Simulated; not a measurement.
Basis sets compared for trans-Ru(SiMe3)2(CO)4 (C10H18O4RuSi2). Charge 0, multiplicity 1. Geometry PBE-D4/def2-SVP. The program on 2 threads of AMD EPYC 7R13 on a shared host and a share (18 GiB) of an NVIDIA H100 80GB HBM3; times are rough, and most runs start from earlier orbitals.

```csv
atom,x (Å),y (Å),z (Å)
C1,0.9088,0.4135,3.5458
C2,0.5908,-2.5109,2.6423
C3,3.0716,-0.8948,1.8122
C4,-3.0616,0.9818,-1.7927
C5,-0.5254,2.4694,-2.6947
C6,-0.9779,-0.4607,-3.5165
C7,-1.3029,0.9348,1.0818
C8,1.2974,-0.9335,-1.0795
C9,-1.1466,-1.5555,-0.0277
C10,1.1401,1.5574,0.0331
O11,-2.0842,1.4953,1.7284
O12,2.0778,-1.4942,-1.7273
O13,-1.8389,-2.4843,-0.0553
O14,1.8310,2.4872,0.0624
Ru15,-0.0025,0.0004,0.0017
Si16,1.1922,-0.7898,2.0982
Si17,-1.1921,0.7905,-2.0978
H18,1.4650,0.0641,4.4422
H19,-0.1641,0.4851,3.8182
H20,1.2670,1.4347,3.3006
H21,-0.4935,-2.5088,2.8765
H22,0.7684,-3.2715,1.8545
H23,1.1370,-2.8308,3.5557
H24,3.3268,-1.6229,1.0151
H25,3.4947,0.0895,1.5231
H26,3.5781,-1.2212,2.7458
H27,-3.5667,1.3008,-2.7298
H28,-3.2761,1.7434,-1.0152
H29,-3.5208,0.0250,-1.4687
H30,-0.6637,3.2581,-1.9270
H31,0.5555,2.4155,-2.9379
H32,-1.0667,2.7869,-3.6120
H33,0.0877,-0.5859,-3.7981
H34,-1.3774,-1.4588,-3.2417
H35,-1.5287,-0.1099,-4.4157
```

In the def2 sets Ru takes a core potential; there is no spin–orbit coupling. Single mean-field runs in def2-TZVP are fitted with def2-universal-jkfit. Another isomer (singlet) lies 0.09 eV lower at PBE0-D4/def2-TZVP; other spin states weren't run for this one.

Binding counts from free atoms (C triplet, O triplet, Ru quintet, Si triplet, H doublet) in the same basis, without a counterpoise term.

```
           level  functions  energy (Eh)  HOMO (eV)  LUMO (eV)  binding per atom (eV)  wall time
 PBE-D4/def2-SVP        353   -1365.1614      -5.20      -2.46                   4.64      3.6 s
PBE0-D4/def2-SVP        353   -1365.1857      -6.10      -1.52                   4.51      4.6 s
```

Question: Estimate the rows for PBE-D4/def2-TZVP (with forces), PBE0-D4/def2-TZVP.

Answer: 
| level | functions | energy (Eh) | HOMO (eV) | LUMO (eV) | binding per atom (eV) | wall time |
| --- | --- | --- | --- | --- | --- | --- |
| PBE-D4/def2-TZVP (with forces) | 656 | -1366.1782 | -5.32 | -2.62 | 4.61 | 5.5 s |
| PBE0-D4/def2-TZVP | 656 | -1366.1926 | -6.17 | -1.63 | 4.47 | 3.6 s |
